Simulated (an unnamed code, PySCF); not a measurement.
B(Cl)2(Et) (C2H5BCl2), SMILES CCB(Cl)Cl.

Geometry: PBE0-D3(BJ)/def2-SVP. The values are those of a single conformer.

Vertical ionisation energy (IE) and electron affinity (EA) in eV. Rows of orbital energies are one-electron estimates. Where ΔSCF, EOM or ADC give a negative EA the extra electron is unbound and the value depends on the basis.

```
level                                                                        IE          EA
-------------------------------------------------------------------  ----------  ----------
−ε(HOMO), −ε(LUMO), HF/def2-TZVP (PySCF)                                  12.20       -2.65
−ε(HOMO), −ε(LUMO), PBE/def2-TZVP (PySCF)                                  7.47        2.15
ΔSCF, PBE0/def2-SVPD (unnamed code), final states of multiplicity 2 and 2  (withheld)  (withheld)
ΔSCF, PBE/def2-SVPD (unnamed code), final states of multiplicity 2 and 2        10.49       -0.49
```

**Question.** Fill in the missing entries. (An estimate is asked for; the answer gives what the named calculation found.)

**Answer.** 
- ΔSCF, PBE0/def2-SVPD (unnamed code), final states of multiplicity 2 and 2, IE: 11.00
- ΔSCF, PBE0/def2-SVPD (unnamed code), final states of multiplicity 2 and 2, EA: -0.49

**Question.** What vertical singlet–triplet gap does ΔSCF give with PBE0/def2-SVPD (unnamed code) and with PBE/def2-SVPD (unnamed code)? (The exact figures need the calculation; the answer reports its results.)

**Answer.** 5.58 and 5.20 eV (triplet above singlet where positive).
